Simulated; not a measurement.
Consider the formal exchange of groups at a Ge–Si bond: `O[SiH](O)[GeH3]` + `CCOC(O)F` → `OC(F)[O][GeH3]` + `CC[SiH](O)O`.

Computed with an electronic-structure code on PBE0-D4/def2-TZVP structures; ΔE is electronic, products minus reactants. CBS: MP2 limit from def2 TZ/QZ plus the TZ coupled-cluster correction, frozen cores. DFT in def2-TZVPP. B3LYP here is the variant with VWN-RPA as its local correlation; programs differ in this. For Ge outer-core shells are correlated without core-valence functions, which leaves a few kJ/mol of doubt a bond. Scalar relativity is left out up to krypton. One conformer a species, not always the lowest.

| level | ΔE (kJ/mol) | difference from CCSD(T)/CBS |
| --- | --- | --- |
| PBE-D4 | -87.4 | 18.6 |
| r2SCAN-D4 | -100.7 | 5.3 |
| PBE0-D4 | -93.5 | 12.5 |
| B3LYP-D4 | -100.7 | 5.3 |
| ωB97X-V | -103.4 | 2.6 |
| ωB97M-V | -107.1 | -1.1 |
| B2PLYP | -106.7 | -0.7 |
| PBE | -86.1 | 19.9 |
| r2SCAN | -100.4 | 5.6 |
| PBE0 | -92.4 | 13.6 |
| B3LYP | -98.4 | 7.6 |
| HF/def2-TZVPP | -115.2 | -9.2 |
| MP2/def2-TZVPP | -118.0 | -12.0 |
| SCS-MP2/def2-TZVPP | -117.2 | -11.2 |
| CCSD/def2-TZVPP | -108.8 | -2.8 |
| CCSD(T)/def2-TZVPP | -107.6 | -1.6 |
| HF/def2-QZVPP | -115.9 | -9.9 |
| MP2/def2-QZVPP | -117.3 | -11.3 |
| SCS-MP2/def2-QZVPP | -117.1 | -11.1 |
| HF/CBS(def2) | -116.0 | -10.0 |
| MP2/CBS(def2) | -116.4 | -10.4 |
| CCSD/CBS(def2) | -107.2 | -1.2 |
| CCSD(T)/CBS | -106.0 | 0 |

Largest T1 diagnostic among the species: 0.012.

From PBE to PBE0 (25 % exact exchange), in def2-TZVPP and without D4, ΔE moves by −6.3 kJ/mol.

CCSD(T)/CBS has its own doubt, a few kJ/mol and more with outer-core shells, so smaller differences from it don't rank the levels.

Wall times of runs on species here (10 to 13 atoms): PBE-D4/def2-TZVPP single point (4 runs), 1.5 to 2.9 s each on 2 to 4 threads, plus one NVIDIA H100 GPU for one of the runs; CCSD(T)/def2-TZVPP single point (4 runs), 3.7 s to 5 min each on 2 to 4 threads, plus one NVIDIA H100 GPU for one of the runs. They ran on AMD EPYC 7R13 or Arm Neoverse V1 (where recorded). Some hosts and some GPUs were shared, so the times are rough. The program was a development build.
